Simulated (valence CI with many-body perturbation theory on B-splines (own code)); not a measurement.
Fm⁶⁷⁺: electric-dipole lines

Method: relativistic CI+MBPT: five valence electrons over a frozen Dirac-Fock core [Ar] 3d10, a basis of 11 s, 11 p, 10 d, 8 f, 5 g, 2 h functions for each j, with the one-electron correlation potential Σ1 (screened to all orders), the two-electron term Σ2, the three-electron term Σ3, Breit, model QED; selected single and double excitations, second order for the rest, scaled by the run's own slope (own B-spline code, finite nucleus).

The last digits are not significant, and no measured levels were compared; by estimate large intervals hold to a few tenths of a per cent, small ones and those within an open d or f shell to about a per cent. Among the levels kept, up to 2100 cm⁻¹ of a level comes from second order outside the variational space, and about a tenth of that is noise between levels of different J, which matters for small intervals.

Lines 1 to 50 of 545 in falling wavelength, among levels below 1484.0 eV, chosen from the strongest by gf and those to the six lowest levels. Wavelengths and rates use the calculated energies. Electric multipoles are in the length gauge with retardation, E1 and E2 with the static RPA response of the core. Weak lines are less certain than strong ones. Lines between different terms over intervals too small for the method are left out, as are lines whose strength nearly cancels. Where a level lies close to another of its J and parity, the split of strength between their lines is uncertain. The highest levels of a list are the least certain.

Levels are named by their leading jj configuration (3d3/2^4 stands for four electrons in 3d with j = 3/2), which in mixed levels can hold well under half, so a name can repeat and another be missing. Letters in brackets count levels of one name in rising energy.

| λ vac (Å) | Upper | Lower | A (s⁻¹) | S (a.u.) |
| --- | --- | --- | --- | --- |
| 84.89 | (4s 4p1/2 4p3/2^2 4d3/2) J=7/2 [a] | (4s^2 4p3/2^2 4d3/2) J=5/2 | 1.14e+10 | 2.75e-02 |
| 82.28 | (4s 4p1/2^2 4p3/2 4d3/2) J=7/2 | (4s^2 4p1/2 4p3/2 4d3/2) J=5/2 [b] | 2.06e+10 | 4.53e-02 |
| 81.18 | (4s 4p1/2^2 4d3/2 4d5/2) J=9/2 | (4s^2 4p1/2 4p3/2 4f5/2) J=7/2 [b] | 1.28e+10 | 3.38e-02 |
| 80.64 | (4s 4p1/2^2 4d3/2 4d5/2) J=9/2 | (4s^2 4p1/2 4p3/2 4f5/2) J=7/2 [a] | 1.06e+10 | 2.74e-02 |
| 79.32 | (4s 4p1/2 4p3/2^2 4d3/2) J=9/2 | (4s^2 4p3/2^2 4d3/2) J=7/2 | 2.83e+10 | 6.97e-02 |
| 78.51 | (4s 4p1/2^2 4p3/2 4f5/2) J=7/2 [a] | (4s^2 4p1/2 4p3/2 4f5/2) J=5/2 [c] | 1.36e+10 | 2.59e-02 |
| 76.85 | (4s 4p1/2^2 4d3/2^2) J=1/2 | (4s^2 4p1/2 4d3/2^2) J=1/2 | 5.93e+10 | 2.66e-02 |
| 76.31 | (4s 4p1/2^2 4p3/2 4f5/2) J=9/2 | (4s^2 4p1/2 4p3/2 4f7/2) J=7/2 [a] | 3.11e+10 | 6.82e-02 |
| 76.28 | (4s 4p1/2^2 4p3/2 4d5/2) J=9/2 | (4s^2 4p1/2 4p3/2 4d5/2) J=9/2 | 2.29e+10 | 5.01e-02 |
| 76.01 | (4s 4p1/2^2 4p3/2 4d5/2) J=7/2 [a] | (4s^2 4p1/2 4p3/2 4d5/2) J=7/2 [b] | 1.44e+10 | 2.49e-02 |
| 75.39 | (4s 4p1/2^2 4p3/2 4f7/2) J=11/2 | (4s^2 4p1/2 4p3/2 4f7/2) J=11/2 | 2.56e+10 | 6.50e-02 |
| 74.82 | (4s 4p1/2^2 4p3/2 4d5/2) J=7/2 [a] | (4s^2 4p1/2 4p3/2 4d5/2) J=5/2 [b] | 2.02e+10 | 3.33e-02 |
| 74.35 | (4s 4p1/2^2 4d5/2^2) J=9/2 | (4s^2 4p1/2 4d5/2^2) J=9/2 | 2.74e+10 | 5.56e-02 |
| 74.22 | (4s 4p1/2^2 4p3/2^2) J=5/2 | (4s^2 4p1/2 4p3/2^2) J=5/2 | 2.58e+10 | 3.13e-02 |
| 73.74 | (4s 4p1/2^2 4p3/2 4f7/2) J=9/2 [a] | (4s^2 4p1/2 4p3/2 4f7/2) J=9/2 [b] | 2.09e+10 | 4.13e-02 |
| 73.62 | (4s 4p1/2^2 4d5/2^2) J=9/2 | (4s^2 4p1/2 4d5/2^2) J=7/2 | 4.46e+10 | 8.78e-02 |
| 73.23 | (4s 4p1/2^2 4p3/2 4f7/2) J=9/2 [a] | (4s^2 4p1/2 4p3/2 4f7/2) J=7/2 [c] | 2.39e+10 | 4.62e-02 |
| 72.95 | (4s 4p1/2^2 4d3/2^2) J=3/2 | (4s^2 4p1/2 4d3/2^2) J=5/2 | 5.32e+10 | 4.08e-02 |
| 72.73 | (4s 4p1/2^2 4p3/2 4f5/2) J=9/2 | (4s^2 4p1/2 4p3/2 4f5/2) J=9/2 | 2.98e+10 | 5.66e-02 |
| 72.55 | (4s 4p1/2^2 4p3/2 4f7/2) J=11/2 | (4s^2 4p1/2 4p3/2 4f7/2) J=9/2 [a] | 4.72e+10 | 1.07e-01 |
| 72.51 | (4s 4p1/2^2 4d3/2 4d5/2) J=7/2 [a] | (4s^2 4p1/2 4d3/2 4d5/2) J=5/2 | 1.84e+10 | 2.77e-02 |
| 72.51 | (4s 4p1/2 4p3/2^2 4d3/2) J=7/2 [b] | (4s^2 4p3/2^2 4d3/2) J=5/2 | 1.74e+10 | 2.61e-02 |
| 72.36 | (4s 4p1/2^2 4d5/2^2) J=5/2 | (4s^2 4p1/2 4d5/2^2) J=5/2 | 3.70e+10 | 4.15e-02 |
| 72.19 | (4s 4p1/2^2 4p3/2 4d5/2) J=9/2 | (4s^2 4p1/2 4p3/2 4d5/2) J=7/2 [a] | 4.20e+10 | 7.80e-02 |
| 71.90 | (4s 4p1/2^2 4d5/2^2) J=5/2 | (4s^2 4p1/2 4d5/2^2) J=3/2 | 4.29e+10 | 4.72e-02 |
| 71.85 | (4s 4p1/2^2 4p3/2 4d5/2) J=5/2 [a] | (4s^2 4p1/2 4p3/2 4d5/2) J=5/2 [a] | 3.24e+10 | 3.56e-02 |
| 71.80 | (4s 4p1/2^2 4p3/2 4f7/2) J=9/2 [a] | (4s^2 4p1/2 4p3/2 4f7/2) J=7/2 [b] | 1.82e+10 | 3.32e-02 |
| 71.61 | (4s 4p1/2^2 4p3/2 4f5/2) J=7/2 [a] | (4s^2 4p1/2 4p3/2 4f5/2) J=7/2 [b] | 1.86e+10 | 2.69e-02 |
| 71.51 | (4s 4p1/2^2 4p3/2 4f7/2) J=7/2 [a] | (4s^2 4p1/2 4p3/2 4f7/2) J=7/2 [b] | 2.46e+10 | 3.56e-02 |
| 71.44 | (4s 4p1/2^2 4p3/2 4f7/2) J=7/2 [a] | (4s^2 4p1/2 4p3/2 4f7/2) J=5/2 [a] | 3.05e+10 | 4.39e-02 |
| 71.44 | (4s 4p1/2^2 4p3/2 4d3/2) J=7/2 | (4s^2 4p1/2 4p3/2 4d3/2) J=7/2 | 3.32e+10 | 4.78e-02 |
| 71.41 | (4s 4p1/2^2 4d3/2 4d5/2) J=5/2 [a] | (4s^2 4p1/2 4d3/2 4d5/2) J=5/2 | 2.84e+10 | 3.07e-02 |
| 71.40 | (4s 4p1/2^2 4p3/2 4d3/2) J=5/2 [a] | (4s^2 4p1/2 4p3/2 4d3/2) J=5/2 [a] | 3.21e+10 | 3.46e-02 |
| 71.40 | (4s 4p1/2^2 4d3/2 4d5/2) J=7/2 [a] | (4s^2 4p1/2 4d3/2 4d5/2) J=7/2 | 3.29e+10 | 4.72e-02 |
| 71.35 | (4s 4p1/2^2 4p3/2 4f7/2) J=3/2 | (4s^2 4p1/2 4p3/2 4f7/2) J=5/2 [b] | 5.54e+10 | 3.97e-02 |
| 71.21 | (4s 4p1/2^2 4p3/2 4f5/2) J=7/2 [a] | (4s^2 4p1/2 4p3/2 4f5/2) J=5/2 [a] | 2.20e+10 | 3.14e-02 |
| 71.02 | (4p1/2^2 4p3/2^3) J=3/2 | (4s 4p1/2 4p3/2^3) J=3/2 [b] | 3.21e+10 | 2.27e-02 |
| 70.90 | (4s 4p1/2^2 4p3/2^2) J=5/2 | (4s^2 4p1/2 4p3/2^2) J=3/2 | 3.67e+10 | 3.87e-02 |
| 70.82 | (4s 4p1/2 4p3/2^3) J=5/2 | (4s^2 4p3/2^3) J=3/2 | 4.16e+10 | 4.37e-02 |
| 70.64 | (4s 4p1/2^2 4p3/2 4d5/2) J=5/2 [a] | (4s^2 4p1/2 4p3/2 4d5/2) J=3/2 [a] | 4.15e+10 | 4.34e-02 |
| 70.59 | (4s 4p1/2^2 4d5/2^2) J=1/2 | (4s^2 4p1/2 4d5/2^2) J=1/2 | 8.68e+10 | 3.01e-02 |
| 70.58 | (4s 4p1/2^2 4d3/2 4d5/2) J=9/2 | (4s^2 4p1/2 4d3/2 4d5/2) J=9/2 | 3.52e+10 | 6.11e-02 |
| 70.51 | (4s 4p1/2^2 4p3/2 4d5/2) J=7/2 [b] | (4s^2 4p1/2 4p3/2 4d5/2) J=5/2 [b] | 1.91e+10 | 2.65e-02 |
| 70.33 | (4s 4p1/2^2 4d3/2 4d5/2) J=5/2 [a] | (4s^2 4p1/2 4d3/2 4d5/2) J=7/2 | 2.51e+10 | 2.59e-02 |
| 69.87 | (4s 4p1/2^2 4p3/2 4d5/2) J=1/2 | (4s^2 4p1/2 4p3/2 4d5/2) J=3/2 [b] | 6.89e+10 | 2.32e-02 |
| 69.65 | (4s 4p1/2^2 4p3/2 4f7/2) J=5/2 [a] | (4s^2 4p1/2 4p3/2 4f7/2) J=7/2 [b] | 2.46e+10 | 2.46e-02 |
| 69.64 | (4s 4p1/2^2 4p3/2 4f5/2) J=5/2 [b] | (4s^2 4p1/2 4p3/2 4f5/2) J=5/2 [c] | 2.28e+10 | 2.28e-02 |
| 69.49 | (4s 4p1/2^2 4d3/2^2) J=5/2 | (4s^2 4p1/2 4d3/2^2) J=5/2 | 4.72e+10 | 4.69e-02 |
| 69.37 | (4s 4p1/2 4p3/2^2 4d3/2) J=5/2 [c] | (4s^2 4p3/2^2 4d3/2) J=5/2 | 2.97e+10 | 2.93e-02 |
| 69.27 | (4s 4p1/2^2 4p3/2 4d5/2) J=3/2 [b] | (4s^2 4p1/2 4p3/2 4d5/2) J=1/2 | 3.64e+10 | 2.39e-02 |

Time and hardware: the calculation behind this needed 5 min on one thread of Arm Neoverse V2. The host was shared with other jobs, which can slow a run.
